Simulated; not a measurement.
Q: These are the eigenvalues of the occupied orbitals of an atom or ion with whole-number occupations (hartree). All-electron calculation, scalar-relativistic Kohn-Sham, r2SCAN, spin-polarised, spherical densities, finite nucleus; meta-GGA in the generalised Kohn-Sham scheme; Fermi nuclear charge, rms radius of each element as measured or else 0.836 A^(1/3) + 0.57 fm. Program: a radial shooting solver on a logarithmic mesh with Libxc functionals.

orbital  eigenvalue
1s down   -4988.395
1s up     -4988.395
2s down   -960.7609
2s up     -960.7609
2p up     -780.0523
2p down   -780.0519
3s up     -251.0960
3s down   -251.0515
3p up     -201.5164
3p down   -201.4692
3d up     -162.4645
3d down   -162.4284
4s up     -69.59724
4s down   -69.57746
4p up     -53.38752
4p down   -53.37552
4d up     -38.44085
4d down   -38.42492
4f up     -23.17429
4f down   -23.13805
5s up     -19.02880
5s down   -18.90461
5p up     -13.87623
5p down   -13.70772
5d up      -8.74715
5d down    -8.55087
6s up      -5.66720
6s down    -5.53321
6p up      -4.20205
6p down    -4.11398
5f up      -3.90784

Which element is it, and in what charge state? The configuration may be excited. Open shells, if any, are filled with parallel spins first.

A: Z = 98, californium, charge +7: Cf7+ in [Rn] 5f5. The list shows which subshells hold electrons but not how many an open one holds; the 1s level, -4988.4 hartree, gives Z - s = 99.9 by -(Z - s)^2/2, which with screening and relativity narrows Z to a few neighbours, and the depths of the outer levels then fix element, charge and occupations together.

The calculation behind this took 0.35 s of wall time on one thread (processor not recorded).
